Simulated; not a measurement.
The first iterations of a band of CH5BN2 (9 atoms, charge 0, multiplicity 1).

These are results of RKS PBE0-D4/cc-pVDZ, not measurements.

| Property | Result |
| --- | --- |
| movable images | 9 |
| climbing image | yes |
| spring | 5.0 eV/Å² |
| optimiser | quadratic models (default) |
| start path | IDPP |
| force threshold | 0.05 eV/Å |
| iteration limit | 43 |
| end points | relaxed |

Initial state:

```xyz
9
Properties=species:S:1:pos:R:3
B -0.902 0.960 -0.243
C 0.261 0.211 -0.183
N 1.552 -0.281 -0.092
N -0.952 -0.508 0.400
H -1.705 1.828 -0.381
H 2.208 0.458 0.154
H 1.877 -0.702 -0.962
H -1.329 -1.311 -0.105
H -1.009 -0.655 1.411
```

Final state:

```xyz
9
Properties=species:S:1:pos:R:3
B -0.834 1.197 -0.369
C -0.062 0.066 -0.021
N 1.341 0.103 0.179
N -0.557 -1.247 0.164
H -1.468 2.155 -0.660
H 1.711 1.051 0.192
H 1.827 -0.439 -0.539
H -1.541 -1.334 -0.076
H -0.417 -1.553 1.129
```

| iteration | highest image above the first end (eV) | largest band force component (eV/Å) |
| --- | --- | --- |
| 1 | 0.779 | 0.883 |
| 2 | 0.678 | 0.783 |

Task: Does the band converge within its limit, and where does its top end?

Result: The run converged. It ended after 8 iterations with the highest image 0.565 eV above the first end. A vibrational analysis at the climbing image gives one clearly imaginary mode, 150i cm⁻¹: a first-order saddle point. The orbitals stay closed-shell, which can raise the energy where a bond breaks towards radicals; this wasn't checked here.

Time of the run: 5.1 min on 1 thread of Intel(R) Xeon(R) Processor @ 2.70GHz, with other jobs on the host, peak memory 0.16 GiB.
